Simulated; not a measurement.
# The HOMO–LUMO gap down a group: B to In

One atom is swapped for its congeners: BH(CH3)2(OH2); AlH(CH3)2(OH2); InH(CH3)2(OH2). The Ga member is missing. All are singlets with charge 0.

Shapes, held fixed at every level: PBE0-D4/def2-TZVP. Flexible molecules stand in one conformer, not always the lowest. Programs: an electronic-structure code. Values in eV.

(1) How should the HOMO–LUMO gap change along the series?

Results:

(1) At wB97X-V/def2-TZVPP the HOMO–LUMO gap falls at every step, from 12.04 to 10.39 eV. Every level shows the same order. For atoms past krypton def2 sets carry core potentials with scalar relativity. Orbital gaps aren't excitation energies, and the LUMO depends on the basis.

| level | BH(CH3)2(OH2) | AlH(CH3)2(OH2) | InH(CH3)2(OH2) |
| --- | --- | --- | --- |
| SPW92/def2-TZVPP | 5.26 | 4.49 | 4.40 |
| PBE-D4/def2-TZVPP | 5.36 | 4.51 | 4.37 |
| r2SCAN-D4/def2-TZVPP | 6.37 | 5.44 | 5.17 |
| B3LYP-D4/def2-TZVPP | 7.07 | 6.06 | 5.77 |
| BHLYP-D4/def2-TZVPP | 9.64 | 8.50 | 7.97 |
| wB97M-V/def2-TZVPP | 11.45 | 10.42 | 9.83 |
| wB97X-V/def2-TZVPP | 12.04 | 11.00 | 10.39 |

Cost: 21 timed runs behind this (inputs of 13 atoms) needed 0.75 to 16 s of wall time each (median 5 s), on 2 to 4 threads of AMD EPYC 7R13 or Arm Neoverse V2 (where recorded). Some hosts were shared with other jobs. The program was a development build.
